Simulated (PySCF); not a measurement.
PySCF input (PW6B95/def2-TZVPD):

```python
from pyscf import gto, scf, dft

mol = gto.M(
    atom='''
    Si    0.41461912   -0.24657735    0.36204208
    F    -0.92783069   -0.92691346   -0.41534054
    F     0.32284718    1.29476318   -0.33452072
    H    -0.35981604    0.14143532    1.68016218
    ''',
    basis='def2-tzvpd',
    charge=-1,
    spin=0,
    verbose=4,
)

mf = dft.RKS(mol, xc='pw6b95').density_fit(auxbasis='def2-universal-jkfit')
mf.grids.level = 3
mf.conv_tol = 1e-9
mf.max_cycle = 100
mf.max_memory = 1500
mf.kernel()
if not mf.converged:
    mf = mf.newton()
    mf.kernel(mf.make_rdm1())
mf.analyze()
```

Output:

```
PySCF version 2.14.0

[INPUT] verbose = 4
[INPUT] num. atoms = 4
[INPUT] num. electrons = 34
[INPUT] charge = -1
[INPUT] spin (= nelec alpha-beta = 2S) = 0
[INPUT] symmetry False subgroup None
[INPUT] Mole.unit = angstrom
[INPUT] Symbol           X                Y                Z      unit          X                Y                Z       unit  Magmom
[INPUT]  1 Si     0.414619120000  -0.246577350000   0.362042080000 AA    0.783516582808  -0.465963660021   0.684160376768 Bohr   0.0
[INPUT]  2 F     -0.927830690000  -0.926913460000  -0.415340540000 AA   -1.753345894066  -1.751612580573  -0.784879869029 Bohr   0.0
[INPUT]  3 F      0.322847180000   1.294763180000  -0.334520720000 AA    0.610092750288   2.446747806371  -0.632152543792 Bohr   0.0
[INPUT]  4 H     -0.359816040000   0.141435320000   1.680162180000 AA   -0.679953770826   0.267274019140   3.175046365052 Bohr   0.0

nuclear repulsion = 104.161875395601
number of shells = 48
number of NR pGTOs = 190
number of NR cGTOs = 132
basis = def2-tzvpd
ecp = {}

******** <class 'pyscf.df.df_jk.DFRKS'> ********
method = DFRKS
initial guess = minao
damping factor = 0
level_shift factor = 0
DIIS = <class 'pyscf.scf.diis.CDIIS'>
diis_start_cycle = 1
diis_space = 8
diis_damp = 0
SCF conv_tol = 1e-09
SCF conv_tol_grad = None
SCF max_cycles = 100
direct_scf = False
XC library pyscf.dft.libxc version 7.1.2
    S. Lehtola, C. Steigemann, M. J. T. Oliveira, and M. A. L. Marques,  SoftwareX 7, 1–5 (2018)
XC functionals = pw6b95
    Y. Zhao and D. G. Truhlar,  J. Phys. Chem. A 109, 5656 (2005)
radial grids:
    Treutler-Ahlrichs [JCP 102, 346 (1995); DOI:10.1063/1.469408] (M4) radial grids

becke partition: Becke, JCP 88, 2547 (1988); DOI:10.1063/1.454033
pruning grids: <function nwchem_prune>
grids dens level: 3
symmetrized grids: False
atomic radii adjust function: <function treutler_atomic_radii_adjust>
small_rho_cutoff = 0
Set gradient conv threshold to 3.16228e-05
Initial guess from minao.
tot grids = 57512
******** <class 'pyscf.df.df.DF'> ********
auxbasis = def2-universal-jkfit
init E= -490.32292179193
  HOMO = -0.21322808135438  LUMO = -0.0312426935098355  gap/eV = 4.95207
cycle= 1 E= -490.353549639019  delta_E= -0.0306  |g|= 0.86  |ddm|= 1.36
  HOMO = 0.0433256036664602  LUMO = 0.179983945961237  gap/eV = 3.71866
cycle= 2 E= -490.11396375579  delta_E= 0.24  |g|= 1.55  |ddm|= 1.44
  HOMO = 0.00818373301476072  LUMO = 0.169738507709515  gap/eV = 4.39613
cycle= 3 E= -490.478583835005  delta_E= -0.365  |g|= 0.032  |ddm|= 0.707
[...]
cycle= 9 E= -490.478949050318  delta_E= -4.15e-10  |g|= 1.98e-05  |ddm|= 9.62e-05
  HOMO = -0.00435713597290288  LUMO = 0.162678206399837  gap/eV = 4.54526
Extra cycle  E= -490.478949050223  delta_E= 9.55e-11  |g|= 3.25e-05  |ddm|= 2.81e-05
converged SCF energy = -490.478949050223
**** SCF Summaries ****
Total Energy =                        -490.478949050222923
Nuclear Repulsion Energy =             104.161875395600546
One-electron Energy =                 -896.886081667198596
Two-electron Energy =                  302.245257221375198
Two-electron Coulomb Energy =          345.234640289153219
DFT Exchange-Correlation Energy =      -42.989383067778014
HOMO-LUMO gap [eV] =                     4.545263180287487
**** MO energy ****
MO #1   energy= -66.2413887795031  occ= 2
MO #2   energy= -24.6290217877357  occ= 2
MO #3   energy= -24.6289972406311  occ= 2
MO #4   energy= -5.15850208596885  occ= 2
MO #5   energy= -3.4940301932256   occ= 2
MO #6   energy= -3.49255731130925  occ= 2
MO #7   energy= -3.48850174647428  occ= 2
MO #8   energy= -0.988930776117332 occ= 2
MO #9   energy= -0.972709202479035 occ= 2
MO #10  energy= -0.346514349894463 occ= 2
MO #11  energy= -0.273047982233509 occ= 2
MO #12  energy= -0.252519070573702 occ= 2
MO #13  energy= -0.244200581198929 occ= 2
MO #14  energy= -0.218486653274331 occ= 2
MO #15  energy= -0.204421211236502 occ= 2
MO #16  energy= -0.155303911749609 occ= 2
MO #17  energy= -0.00435713597290288 occ= 2
MO #18  energy= 0.162678206399837  occ= 0
MO #19  energy= 0.177704975468882  occ= 0
MO #20  energy= 0.192338150836517  occ= 0
MO #21  energy= 0.216749672231495  occ= 0
MO #22  energy= 0.221097484866927  occ= 0
MO #23  energy= 0.234778524054439  occ= 0
MO #24  energy= 0.258320475653817  occ= 0
MO #25  energy= 0.264692833425729  occ= 0
MO #26  energy= 0.27274091863321   occ= 0
MO #27  energy= 0.291331688609328  occ= 0
MO #28  energy= 0.30641093592117   occ= 0
MO #29  energy= 0.318573829872653  occ= 0
MO #30  energy= 0.318906140419245  occ= 0
MO #31  energy= 0.326907140771677  occ= 0
MO #32  energy= 0.350717188731313  occ= 0
MO #33  energy= 0.385128282090643  occ= 0
MO #34  energy= 0.43146893674157   occ= 0
MO #35  energy= 0.438188508780861  occ= 0
MO #36  energy= 0.45189054268111   occ= 0
MO #37  energy= 0.505993654631185  occ= 0
MO #38  energy= 0.512322109351264  occ= 0
MO #39  energy= 0.522244827383762  occ= 0
MO #40  energy= 0.560276046968466  occ= 0
MO #41  energy= 0.579689356680601  occ= 0
MO #42  energy= 0.594919111247557  occ= 0
MO #43  energy= 0.597632636900149  occ= 0
MO #44  energy= 0.628811771023436  occ= 0
MO #45  energy= 0.674643262164432  occ= 0
MO #46  energy= 0.724386561162674  occ= 0
MO #47  energy= 0.730682985126163  occ= 0
MO #48  energy= 0.731583991066461  occ= 0
MO #49  energy= 0.792475214709574  occ= 0
MO #50  energy= 0.8147544807198    occ= 0
MO #51  energy= 0.82053175929038   occ= 0
MO #52  energy= 0.825612759199653  occ= 0
MO #53  energy= 0.828428344540399  occ= 0
MO #54  energy= 0.842676433342857  occ= 0
MO #55  energy= 0.852071719476396  occ= 0
MO #56  energy= 0.893581771465372  occ= 0
MO #57  energy= 0.960190102266779  occ= 0
MO #58  energy= 1.05127987470184   occ= 0
MO #59  energy= 1.08195811117121   occ= 0
MO #60  energy= 1.1863428467555    occ= 0
MO #61  energy= 1.20173037319434   occ= 0
MO #62  energy= 1.22947595216348   occ= 0
MO #63  energy= 1.26526670337239   occ= 0
MO #64  energy= 1.27553055858661   occ= 0
MO #65  energy= 1.28808993421888   occ= 0
MO #66  energy= 1.29506510704548   occ= 0
MO #67  energy= 1.30540596351863   occ= 0
MO #68  energy= 1.31798822534245   occ= 0
MO #69  energy= 1.33064253728447   occ= 0
MO #70  energy= 1.34956034186622   occ= 0
MO #71  energy= 1.37985639718499   occ= 0
MO #72  energy= 1.48709327736278   occ= 0
MO #73  energy= 1.59306275795999   occ= 0
MO #74  energy= 1.59619831301276   occ= 0
MO #75  energy= 1.60169554080186   occ= 0
MO #76  energy= 1.71853685923049   occ= 0
MO #77  energy= 1.72284214285248   occ= 0
MO #78  energy= 1.75738309475898   occ= 0
MO #79  energy= 1.84641167381022   occ= 0
MO #80  energy= 1.98955570463252   occ= 0
MO #81  energy= 2.16964837023967   occ= 0
MO #82  energy= 2.18020788700134   occ= 0
MO #83  energy= 2.47705421263604   occ= 0
MO #84  energy= 2.48533075097462   occ= 0
MO #85  energy= 2.49585003760419   occ= 0
MO #86  energy= 2.49992246496028   occ= 0
MO #87  energy= 2.56806606769156   occ= 0
MO #88  energy= 2.63060630736911   occ= 0
MO #89  energy= 2.71392183615076   occ= 0
MO #90  energy= 2.72641638580426   occ= 0
MO #91  energy= 2.78857681242828   occ= 0
MO #92  energy= 2.86197236543158   occ= 0
MO #93  energy= 3.00234812138585   occ= 0
MO #94  energy= 3.06815240188196   occ= 0
MO #95  energy= 3.59943419331539   occ= 0
MO #96  energy= 3.63867461677696   occ= 0
MO #97  energy= 3.65090263145443   occ= 0
MO #98  energy= 3.67055439675567   occ= 0
MO #99  energy= 3.98125065447415   occ= 0
MO #100 energy= 4.04708130028399   occ= 0
MO #101 energy= 4.32227931632335   occ= 0
MO #102 energy= 4.51310617164932   occ= 0
MO #103 energy= 6.46095320852901   occ= 0
MO #104 energy= 6.48031938256955   occ= 0
MO #105 energy= 6.54699261665142   occ= 0
MO #106 energy= 7.08911973528798   occ= 0
MO #107 energy= 7.10718136391424   occ= 0
[...]
```
